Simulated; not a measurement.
Ni II, 27 electrons, occupied as [Ar] 3d9. All-electron calculation, non-relativistic Kohn-Sham, BP86, spin-polarised, spherical densities, point nucleus; open shells are filled with parallel spins first. Program: a radial shooting solver on a logarithmic mesh with Libxc functionals.

Local quantities along the radius. ELF = 1/(1 + alpha^2) is the electron localisation function; alpha = (tau - tau_W)/tau_unif compares the Pauli kinetic energy density with that of the uniform gas (summed over spins); s = |grad rho|/(2 (3 pi^2)^(1/3) rho^(4/3)) is the reduced gradient; 4 pi r^2 rho is in e/bohr; -r V(r) is the screened charge that the Kohn-Sham potential of spin up presents (atomic units).

r (bohr),ELF,alpha,s,4 pi r^2 rho,-r V(r)
0.003526,1.000,0.01699,0.3926,1.917,27.67
0.004008,1.000,0.01762,0.3961,2.411,27.62
0.004592,1.000,0.01842,0.4003,3.062,27.56
0.005261,1.000,0.01937,0.4053,3.872,27.48
0.006027,1.000,0.02053,0.4110,4.869,27.40
0.006905,1.000,0.02194,0.4176,6.084,27.31
0.007911,0.999,0.02369,0.4252,7.549,27.20
0.009063,0.999,0.02586,0.4341,9.291,27.08
0.01038,0.999,0.02859,0.4445,11.33,26.94
0.0119,0.999,0.03209,0.4566,13.67,26.78
0.01363,0.999,0.03664,0.4708,16.29,26.60
0.01549,0.998,0.04224,0.4863,18.97,26.41
0.01775,0.997,0.05021,0.5056,21.97,26.18
0.02033,0.996,0.06117,0.5281,25.00,25.92
0.0233,0.994,0.07666,0.5544,27.88,25.63
0.02669,0.990,0.09913,0.5850,30.40,25.31
0.03058,0.983,0.1326,0.6201,32.33,24.94
0.03503,0.967,0.1840,0.6593,33.47,24.54
0.04014,0.935,0.2644,0.7010,33.67,24.10
0.04598,0.867,0.3917,0.7407,32.92,23.61
0.05268,0.742,0.5900,0.7694,31.40,23.07
0.06036,0.565,0.8782,0.7708,29.48,22.48
0.0686,0.406,1.210,0.7290,27.80,21.88
0.07859,0.304,1.514,0.6283,26.73,21.18
0.09004,0.284,1.589,0.4899,26.91,20.43
0.1032,0.343,1.383,0.3661,28.55,19.66
0.1182,0.473,1.055,0.3003,31.42,18.85
0.1354,0.626,0.7727,0.2977,34.73,17.98
0.1551,0.742,0.5899,0.3410,37.36,17.07
0.1777,0.802,0.4972,0.4135,38.15,16.10
0.2036,0.811,0.4821,0.5061,36.38,15.10
0.2333,0.761,0.5600,0.6113,32.15,14.07
0.2651,0.624,0.7763,0.7048,26.84,13.07
0.3038,0.388,1.256,0.7462,21.30,11.99
0.348,0.220,1.883,0.6429,17.43,10.89
0.3987,0.201,1.993,0.4103,16.10,9.806
0.4568,0.324,1.443,0.2403,17.02,8.783
0.5233,0.539,0.9240,0.2189,18.97,7.758
0.5996,0.697,0.6593,0.2828,20.40,6.739
0.6869,0.762,0.5582,0.3767,20.22,5.765
0.787,0.769,0.5487,0.4819,18.22,4.877
0.9017,0.731,0.6068,0.5964,14.96,4.106
1.033,0.649,0.7362,0.7218,11.28,3.464
1.174,0.531,0.9406,0.8504,8.102,2.975
1.345,0.383,1.269,0.9962,5.405,2.565
1.541,0.251,1.726,1.151,3.472,2.252
1.766,0.158,2.305,1.321,2.177,2.016
2.023,0.100,3.002,1.532,1.336,1.838
2.318,0.062,3.877,1.827,0.7961,1.702
2.655,0.037,5.115,2.267,0.4515,1.591
3.042,0.020,7.082,2.943,0.2381,1.492
3.485,0.009,10.50,4.001,0.1140,1.391
3.993,0.003,16.90,5.686,0.04850,1.288
4.538,0.001,28.73,8.233,0.01922,1.224
5.199,0.000,55.53,12.81,0.006236,1.212
5.957,0.000,120.2,21.24,0.001705,1.210
6.824,0.000,297.8,37.95,0.0003801,1.185

On this mesh the ELF has minima near r = 0.090, 0.40 bohr, which separate the shells, and maxima near 0.20 (0.81), 0.79 (0.77).

Self-consistent cycle (total energy in hartree, residual of the potential): 1: -1505.162323, 4e+00; 2: -1507.614184, 2e+00; 3: -1508.165863, 7e-01; 4: -1507.931155, 1e+00; 5: -1508.184763, 5e-01; 6: -1508.255902, 4e-02; 7: -1508.255639, 5e-02; 8: -1508.256338, 6e-03; 9: -1508.256347, 2e-03; 10: -1508.256349, 2e-04; 11: -1508.256349, 2e-05; 12: -1508.256349, 3e-07; 13: -1508.256349, 3e-07; 14: -1508.256349, 1e-08; 15: -1508.256349, 3e-09.

Cost: the calculation behind this took 0.15 s of wall time on one thread of Arm Neoverse V2. The host was shared with other jobs.
